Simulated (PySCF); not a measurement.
H6B2, singlet, at a GFN2-xTB geometry. Base run: PySCF with WB97X/def2-SVP.

Geometry (Å):
```xyz
8

B      0.9041     0.0001    -0.0013
B     -0.9041    -0.0001     0.0013
H     -0.0002     0.9505    -0.0099
H      1.5116     0.0107     1.0035
H      1.5087    -0.0103    -1.0078
H      0.0002    -0.9505     0.0099
H     -1.5087     0.0103     1.0078
H     -1.5116    -0.0107    -1.0035
```
All else is at PySCF's defaults.
Base energy -53.21435 Eh.

Variants of this job, named by their change:

```csv
change,ΔE vs base (µEh),grid points,electrons on the grid
base,0.0,86944,16.00005
grids.prune = dft.gen_grid.sg1_prune,-93.4,38664,16.00000
grids.radi_method = mura_knowles,10.8,82696,16.00004
grids.level = 2,21.5,54648,16.00007
"grids.atom_grid = (99, 590)",14.0,261288,16.00000
"grids.atom_grid = (50, 194)",27.7,53072,15.99998
grids.radi_method = gauss_chebyshev,-4.9,84856,16.00005
grids.prune = dft.gen_grid.treutler_prune,133,74200,16.00006
grids.level = 0,7465,5896,15.99808
small_rho_cutoff = 0,0.0,86944,16.00005
grids.becke_scheme = stratmann,-0.6,86944,16.00004
```
